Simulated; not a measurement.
Spin polarisation of the 7p4 shell in neutral livermorium. Start: [Rn] 5f14 6d10 7s2 7p(up 2, down 2); electrons of 7p are moved from spin down to spin up, other shells keep equal spins. All-electron calculation, scalar-relativistic Kohn-Sham, r2SCAN, spin-polarised, spherical densities, finite nucleus; meta-GGA in the generalised Kohn-Sham scheme; Fermi nuclear charge, rms radius of each element as measured or else 0.836 A^(1/3) + 0.57 fm. Program: a radial shooting solver on a logarithmic mesh with Libxc functionals. Estimate the energy gained and the exchange splitting at a moment of 2 Bohr magnetons.

Answer. At moment 2 the spin-polarisation energy is -0.842 eV and the 7p exchange splitting 1.680 eV, that is 0.840 eV per Bohr magneton; E = -I m^2/4 would give I = 0.842 eV.

Time and hardware: of two timed runs behind this, the shorter took 0.43 s of wall time and the longer 0.44 s, on one thread (processor not recorded).
